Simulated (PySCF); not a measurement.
C2H3O (SMILES [CH2]C=O), doublet (typed; the unrestricted solution is spin-contaminated), geometry from GFN2-xTB; HF/6-31G** in PySCF.

This input is right and runs as meant.

Here is a job for PySCF.
```python
from pyscf import gto, scf

mol = gto.M(
    atom='''
O     1.10060237    0.24623812   -0.40163761
C     0.04080672    0.35782363    0.20588499
H    -0.13643991    1.23632292    0.85189864
C    -1.01342987   -0.57729769    0.14786655
H    -1.92306138   -0.43095485    0.70132559
H    -0.90957881   -1.45842865   -0.46263256
''',
    basis='6-31g**',
    spin=1,
    verbose=5,
)

mf = scf.UHF(mol)
mf.kernel()
```

It converges to -152.30455 Eh.

Edit:
```diff
     spin=1,
+    max_memory=4,
 )
```

### Question
What happens when this is run?

### Answer
max_memory was typed in GB, but PySCF reads MB. The program accepts it and gives the same energy as the correct input, -152.30455 Eh, so here the slip does no harm.

Edit:
```diff
-C     0.04080672    0.35782363    0.20588499
+C     0.04080672    0.35782363
```

### Question
What does the program do after this edit?

### Answer
The z coordinate of atom 2 was lost. The program stops before any SCF cycle: `ValueError: Coordinates error in C     0.04080672    0.35782363`.

Edit:
```diff
 ''',
-    basis='6-31g**',
+    basis='6-3g1**',
     spin=1,
```

### Question
Predict the outcome of the edited job.

### Answer
The basis name is misspelt as 6-3g1**. The program stops before any SCF cycle: `pyscf.lib.exceptions.BasisNotFoundError: 6-3g1**`.

Edit:
```diff
-mf = scf.UHF(mol)
+mf = scf.RHF(mol)
 mf.kernel()
```

### Question
What does the program do after this edit?

### Answer
A restricted method was typed for an open shell. The run ends without an error, but with the result of another method (restricted open-shell): -152.28914 Eh against -152.30455 Eh for the correct input (9.67 kcal/mol). Signs: <S^2> 0.75 in place of 0.92.
